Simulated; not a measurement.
At9+, configuration [Xe] 4f14 5d8.

All-electron calculation, Dirac Kohn-Sham, PBE, spin-unpolarised, spherical densities, finite nucleus; open shells are shared between the two j in proportion to 2j + 1; Fermi nuclear charge, rms radius 5.5391 fm. Program: a radial shooting solver on a logarithmic mesh with Libxc functionals.

Energy parts (eV):
total: -623081.25
kinetic: 734642.68
electron-nucleus: -1574370.96
Hartree: 227830.82
exchange-correlation: -11183.79

Orbitals (lengths in bohr, moments of r in powers of bohr; <r^-3> diverges for s and p1/2):
1s1/2: occ. 2; eigenvalue (eV) -95807.00; <r^2> 0.0003254; <r> 0.01529
2s1/2: occ. 2; eigenvalue (eV) -17464.08; <r^2> 0.004856; <r> 0.06359
2p1/2: occ. 2; eigenvalue (eV) -16808.93; <r^2> 0.003395; <r> 0.05196
2p3/2: occ. 4; eigenvalue (eV) -14209.09; <r^-3> 26570; <r^2> 0.004571; <r> 0.06126
3s1/2: occ. 2; eigenvalue (eV) -4361.355; <r^2> 0.03141; <r> 0.1653
3p1/2: occ. 2; eigenvalue (eV) -4062.524; <r^2> 0.02843; <r> 0.1559
3p3/2: occ. 4; eigenvalue (eV) -3476.369; <r^-3> 6371; <r^2> 0.03469; <r> 0.1728
3d3/2: occ. 4; eigenvalue (eV) -2986.639; <r^-3> 1123; <r^2> 0.02632; <r> 0.1497
3d5/2: occ. 6; eigenvalue (eV) -2863.347; <r^-3> 901.8; <r^2> 0.02801; <r> 0.1548
4s1/2: occ. 2; eigenvalue (eV) -1128.357; <r^2> 0.1489; <r> 0.3630
4p1/2: occ. 2; eigenvalue (eV) -996.8016; <r^2> 0.1501; <r> 0.3631
4p3/2: occ. 4; eigenvalue (eV) -850.2779; <r^-3> 1603; <r^2> 0.1800; <r> 0.3980
4d3/2: occ. 4; eigenvalue (eV) -636.2208; <r^-3> 259.5; <r^2> 0.1842; <r> 0.3996
4d5/2: occ. 6; eigenvalue (eV) -608.8636; <r^-3> 203.3; <r^2> 0.1942; <r> 0.4105
4f5/2: occ. 6; eigenvalue (eV) -329.8721; <r^-3> 46.76; <r^2> 0.2027; <r> 0.4135
4f7/2: occ. 8; eigenvalue (eV) -323.3413; <r^-3> 44.16; <r^2> 0.2083; <r> 0.4193
5s1/2: occ. 2; eigenvalue (eV) -314.8485; <r^2> 0.6824; <r> 0.7815
5p1/2: occ. 2; eigenvalue (eV) -267.1449; <r^2> 0.7577; <r> 0.8218
5p3/2: occ. 4; eigenvalue (eV) -236.0272; <r^-3> 340.1; <r^2> 0.9049; <r> 0.8987
5d3/2: occ. 3.2; eigenvalue (eV) -165.8681; <r^-3> 44.00; <r^2> 1.194; <r> 1.028
5d5/2: occ. 4.8; eigenvalue (eV) -161.2884; <r^-3> 34.33; <r^2> 1.254; <r> 1.053
6s1/2: occ. 0; eigenvalue (eV) -125.6323; <r^2> 2.831; <r> 1.599
6p1/2: occ. 0; eigenvalue (eV) -109.8285; <r^2> 3.291; <r> 1.722
6p3/2: occ. 0; eigenvalue (eV) -102.0447; <r^-3> 87.57; <r^2> 3.775; <r> 1.846

The highest occupied level is 5d5/2 at -161.29 eV. Summed over all electrons, <r^2> = 23.01 bohr^2, which gives a Langevin (diamagnetic) susceptibility term of -18.2 x 10^-6 cm^3/mol. For comparison, the ionisation energy in NIST's Atomic Spectra Database is 169 eV (theoretical). In exact Kohn-Sham theory the highest level is minus the ionisation energy, but local and semilocal functionals leave it too shallow, through self-interaction and a potential that decays too fast; potentials with the right tail come closer. The electron density at the nucleus is 3.503e+06 e/bohr^3.

Beside tabulated values, note that spin-unpolarised runs miss the spin-polarisation part of the exchange energy of open shells.

The run behind this took 0.17 s of wall time on one thread (processor not recorded).
